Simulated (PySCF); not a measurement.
Match the calculated data to a structure.

All candidates are C5H7F3O.

- 13C NMR: chemical shifts (computed TMS as zero) by class: 159.9 (1 C), 135.4 (1 C), 87.8 (1 C), 62.6 (1 C), 39.0 (1 C) ppm [GIAO PBE0/pcSseg-1]
- NMR, other nuclei: isotropic shieldings of nuclei other than C and H, by class: 198 (1 O), 254 (3 F) ppm [GIAO PBE0/pcSseg-1]
- UV, first state: lowest singlet excitation: 6.55 eV (189 nm, f = 0.042) [TDDFT PBE0/def2-SVPD]
- UV, strongest line: among the 6 lowest singlet transitions: S3 at 7.24 eV (171 nm, f = 0.319) [TDDFT PBE0/def2-SVPD]
- Triplet: lowest triplet excitation (Tamm–Dancoff): 4.52 eV [TDA PBE0/def2-SVPD]
- Rotational structure: rotational constants A, B, C: 3.817, 0.806, 0.791 GHz [GFN2-xTB]
- Polarisability: 68.4 au [PBE0/def2-SVPD]

The electronic properties come from PySCF, for the isolated species, density fitting. Levels stand in brackets. Isolated species at its GFN2-xTB geometry (one conformer only). Each NMR value is the plain mean over a class of atoms that symmetry, rotation or inversion makes alike.

**Question.** Which candidate is it?
A. `CC(=O)CCC(F)(F)F`
B. `COC1(C(F)(F)F)CC1`
C. `C=COCCC(F)(F)F`

**Answer.** C. It is `C=COCCC(F)(F)F`. Numbering: `[CH2:1]=[CH:2][O:3][CH2:4][CH2:5][C:6]([F:7])([F:8])[F:9]`. Its formula, C5H7F3O, gives 1 degree of unsaturation: 0 rings and 1 π bond in the structure found. 5 carbons fall into 5 classes; from least to most shielded: vinylic carbon bearing oxygen [C2] (159.9 ppm), CF3 carbon [C6] (135.4 ppm), terminal =CH2 carbon [C1] (87.8 ppm), sp3 carbon bound to oxygen [C4] (62.6 ppm), chain CH2 carbon [C5] (39.0 ppm). The other shieldings belong to: 198 ppm, ether oxygen [O3]; 254 ppm, fluorine of a CF3 group [F7/F8/F9]. The optimised geometry has point group C1 and is an asymmetric top.

The others, at the same levels:
- `COC1(C(F)(F)F)CC1` fails: it has 4 carbon classes against 5; its computed 13C shifts are 135.2 (1 C), 64.0 (1 C), 59.7 (1 C), 13.1 (2 C) ppm, rotational constant A is 2.077 GHz (against 3.817 GHz) and smallest rotational constant is 1.257 GHz (against 0.791 GHz).
- `CC(=O)CCC(F)(F)F` fails: its computed 13C shifts are 209.9 (1 C), 136.5 (1 C), 40.9 (1 C), 33.3 (1 C), 31.4 (1 C) ppm, rotational constant A is 3.539 GHz (against 3.817 GHz) and smallest rotational constant is 0.704 GHz (against 0.791 GHz).

Each candidate is one conformer, not necessarily the lowest. Dipoles, sizes and rotational constants follow the conformer. The torsions of the flexible species, by atom-mapped SMILES:
- `[CH2:1]=[CH:2][O:3][CH2:4][CH2:5][C:6]([F:7])([F:8])[F:9]`: C1–C2–O3–C4 -2°, C2–O3–C4–C5 -177°, O3–C4–C5–C6 75°, C4–C5–C6–F7 60°
- `[CH3:1][O:2][C:3]1([C:4]([F:5])([F:6])[F:7])[CH2:8][CH2:9]1`: C1–O2–C3–C4 70°, O2–C3–C4–F5 39°
- `[CH3:1][C:2](=[O:3])[CH2:4][CH2:5][C:6]([F:7])([F:8])[F:9]`: C1–C2–C4–C5 -170°, C2–C4–C5–C6 -176°, C4–C5–C6–F7 62°

Timing: 5 timed runs behind this (inputs of 16 atoms) took 22 s to 1.7 min of wall time each (median 41 s), on one thread of Arm Neoverse N1 or Arm Neoverse V2 (where recorded). Among them: PBE0/pcSseg-1 NMR shielding (3 runs), 22 to 50 s each; TDDFT PBE0/def2-SVPD, 41 s. Each time covers all that its run computed. Some hosts were shared with other jobs.
